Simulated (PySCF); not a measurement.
An unknown gives this computed stick spectrum. Computed with TDDFT CAM-B3LYP/def2-SVPD, vertical, gas phase, core orbitals frozen in the response in PySCF. Geometries: GFN2-xTB, one conformer each.

| state | E (eV) | f |
| --- | --- | --- |
| S1 | 7.58 | 0.0045 |
| S2 | 7.67 | 0.018 |
| S3 | 7.74 | 0.0047 |
| S4 | 7.89 | 0.0024 |
| S5 | 8.09 | 0.0045 |
| S6 | 8.19 | 0.0095 |
| S7 | 8.27 | 0.013 |
| S8 | 8.44 | 0.021 |

Question: Which candidate is it? All have the formula C4H7NO2.
A. `COC(C#N)OC`
B. `C=NCOC(C)=O`
C. `C=C(NC=O)OC`
D. `[H]/N=C\CCC(=O)O`

Answer: A. Its S1, at 7.58 eV, is the highest among the candidates; the nearest of the others has S1 at 5.45 eV. S1 is HOMO→LUMO (34%), HOMO→LUMO+1 (31%), HOMO→LUMO+3 (12%). Löwdin shares by element: HOMO oxygen 61%, carbon 16% or more (atoms not listed hold the other 22%); LUMO carbon 38% or more, hydrogen 13% or more (atoms not listed hold the other 49%). At the same level the other candidates give, for their lowest levels:
- `C=NCOC(C)=O`: 5.18 eV (f 0.002); 5.95 eV (f 0.001); 7.46 eV (f 0.027); 7.57 eV (f 0.012); 7.69 eV (f 0.016); T1 4.36 eV; HOMO -9.16, LUMO 0.63 eV
- `C=C(NC=O)OC`: 5.45 eV (f 0.001); 5.99 eV (f 0.178); 6.26 eV (f 0.007); 6.82 eV (f 0.035); 7.19 eV (f 0.001); T1 4.19 eV; HOMO -7.96, LUMO 0.92 eV
- `[H]/N=C\CCC(=O)O`: 5.19 eV (f 0.002); 5.92 eV (f 0.000); 7.19 eV (f 0.003); 7.47 eV (f 0.013); 7.69 eV (f 0.041); T1 4.37 eV; HOMO -8.87, LUMO 0.63 eV

Conformer computed: `[CH3:1][O:2][CH:3]([C:4]#[N:5])[O:6][CH3:7]`: C1–O2–C3–C4 -173°, O2–C3–O6–C7 -174°.
Triplets come from the Tamm–Dancoff approximation.

Cost: 4 timed runs behind this (TDDFT CAM-B3LYP/def2-SVPD; inputs of 14 atoms) took 29 to 85 s of wall time each, on one thread of various AMD EPYC, Arm Neoverse and Intel Xeon processors. The hosts were shared with other jobs, which can slow a run.
